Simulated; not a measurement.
Reactions of FH$_{8}$NSi$_{3}$, SMILES `F[SiH2]N[SiH2][SiH3]`.

Computed with an electronic-structure code on PBE0-D4/def2-TZVP structures; ΔE is electronic, products minus reactants. CCSD(T)/CBS is the MP2 limit (def2-TZVPP, def2-QZVPP) plus CCSD(T) − MP2 in def2-TZVPP, frozen cores. This one scheme is used for every species. DFT in def2-TZVPP. Open shells (•) are unrestricted, without spin–orbit coupling. Elements past krypton have def2 core potentials. For Br, Sn outer-core shells are correlated without core-valence functions, which leaves a few kJ/mol of doubt a bond. Scalar relativity is left out up to krypton. Each species was taken in one conformer, which may not be the lowest.

```tsv
reaction	PBE-D4 (kJ/mol)	HF/CBS(def2) (kJ/mol)	B2PLYP (kJ/mol)	MP2/CBS(def2) (kJ/mol)	CCSD(T)/CBS(def2) (kJ/mol)
`F[SiH2]N[SiH2][SiH3]` + H₂ → `F[SiH2]N[SiH3]` + SiH₄	-7	-57	-32	-24	-23
`F[SiH2]N[SiH2][SiH3]` + `BOCF` → `BO[SiH2]F` + `FCN[SiH2][SiH3]`	-38	-46	-44	-45	-42
`F[SiH2]N[SiH2][SiH3]` → `F[SiH2]N[SiH3]` + `[SiH2]`	250	205	226	246	233
`F[SiH2]N[SiH2][SiH3]` → `[SiH3]`• + `F[SiH2]N[SiH2]`•	312	234	309	331	330
`F[SiH2]N[SiH2][SiH3]` + `[CH3][SnH3]` → `[CH3][SnH2][SiH2]F` + `N[SiH2][SiH3]`	52	79	67	67	65
`F[SiH2]N[SiH2][SiH3]` + `N[SiH2][SiH2]Cl` → `N[SiH2][SiH2]F` + `[SiH3][SiH2]N[SiH2]Cl`	16	21	19	18	18
`F[SiH2]N[SiH2][SiH3]` + `N[SiH](O)O` → `O[SiH](O)N[SiH2]F` + `N[SiH2][SiH3]`	1	3	2	2	2
`F[SiH2]N[SiH2][SiH3]` + `CNP` → `F[SiH2]NP` + `CN[SiH2][SiH3]`	7	9	8	8	8
`F[SiH2]N[SiH2][SiH3]` + `C[O][AlH2]` → `[AlH2][O]C[SiH2][SiH3]` + `N[SiH2]F`	55	78	66	67	65
`F[SiH2]N[SiH2][SiH3]` + HBr → `[SiH3][SiH2]Br` + `N[SiH2]F`	-47	-49	-46	-50	-45
```

Largest T1 diagnostic: 0.015, for `[SiH3]`•.

Wall times of runs on species here (2 to 14 atoms): PBE-D4/def2-TZVPP single point (26 runs), 0.1 to 14 s each on 2 to 4 threads, plus one NVIDIA H100 GPU for one of the runs; PBE0-D4/def2-TZVP vibrational analysis (20 runs), 0.15 s to 6.3 min each on 2 to 4 threads, plus one NVIDIA H100 GPU for one of the runs. They ran on various AMD EPYC, Arm Neoverse and Intel Xeon processors (where recorded). Some hosts and some GPUs were shared, and the program was a development build.
